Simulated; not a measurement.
The geometry is a symmetric top (two equal second moments of its nuclear charge) and had no frequency check at the DFT level, so a distortion to lower symmetry isn't ruled out.

Cartesian coordinates (Å):
SMILES: [OH][Ge]([OH])[OH]
```xyz
7

O     -0.9892    -1.0730    -0.7974
Ge    -0.2396    -0.0560     0.4756
O     -0.2995     1.6301    -0.1331
O      1.4952    -0.5092     0.5198
H     -1.8652    -0.7502    -1.0554
H      0.2764     2.2225     0.3722
H      1.6219    -1.4643     0.6185
```
Charge 0, spin multiplicity 2.

### Question
Give the highest occupied spin orbital, dipole moment and total energy at the level PBE-D3(BJ)/def2-TZVP // B3LYP-D3(BJ)/def2-SVP.

### Answer

| Item | Result |
|---|---|
| highest occupied spin orbital | -5.25 eV |
| dipole moment | 1.54 D |
| total energy | -62697.38 eV |
